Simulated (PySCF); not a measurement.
AsFGaH5, neutral, multiplicity 1. Atoms are numbered in the order given.

```xyz
8

Ga     0.3513    -1.2795     0.0000
H      0.9754    -1.5168     1.4180
H      0.9754    -1.5168    -1.4180
F     -1.4406    -1.2633     0.0000
As     0.0258     1.4423     0.0000
H     -0.8569     1.9250     1.1322
H     -0.8569     1.9250    -1.1322
H      0.9867     2.6202     0.0000
```

The structure is a stationary point at B3LYP-D3(BJ)/def2-SVP. The structure was generated by enumeration; whether it is a known compound was not checked.

All values below come from IEF-PCM-ωB97X/def2-SVP in PySCF.

The values are the electrostatic part of the solvation free energy, E(continuum) − E(gas) at the gas-phase geometry, in a cavity of scaled van der Waals radii (PySCF's table); cavitation and dispersion terms are not included. A continuum can't describe solvent molecules that bind to the metal. In vacuum the orbital gap is 12.27 eV. The dipole moment in vacuum is 3.77 D.

Computed values in water (ε = 78.36), 2-propanol (ε = 19.26), chloroform (ε = 4.71):
```json
[
 {"solvent": "water", "ε": "78.36", "ΔG(elec) (kcal/mol)": "-7.1", "dipole (D)": "4.74", "gap (eV)": "12.31"},
 {"solvent": "2-propanol", "ε": "19.26", "ΔG(elec) (kcal/mol)": "-6.7", "dipole (D)": "4.68", "gap (eV)": "12.32"},
 {"solvent": "chloroform", "ε": "4.71", "ΔG(elec) (kcal/mol)": "-5.2", "dipole (D)": "4.47", "gap (eV)": "12.36"}
]
```
